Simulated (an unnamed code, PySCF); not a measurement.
Constitutional and geometric isomers with formula CH8N2Si. All species are isolated molecules in the gas phase. One relaxed conformer stands for each flexible species; it need not be the lowest. Strings in code marks are SMILES.

Quantity: vertical ionisation energy (energy after one electron is removed minus that of the parent at the parent's geometry), in eV.

Level 1: B3LYP/6-31G* // B3LYP-D3(BJ)/def2-TZVP (PySCF)
Level 2: minus the HOMO energy of B3LYP-D3(BJ)/def2-TZVP (PySCF)
Level 3: minus the HOMO energy of HF/6-31G* // B3LYP-D3(BJ)/def2-TZVP (PySCF)
Level 4: HF/cc-pVTZ // B3LYP-D3(BJ)/def2-TZVP (unnamed code)

```csv
species,level 2,level 3,level 4
`NC[SiH2]N`,6.13,9.57,7.69
`CN[SiH2]N`,6.39,9.83,7.66
```

Question: What does level 1 give for each?

Answer: 
- `NC[SiH2]N`: 8.27
- `CN[SiH2]N`: 8.50
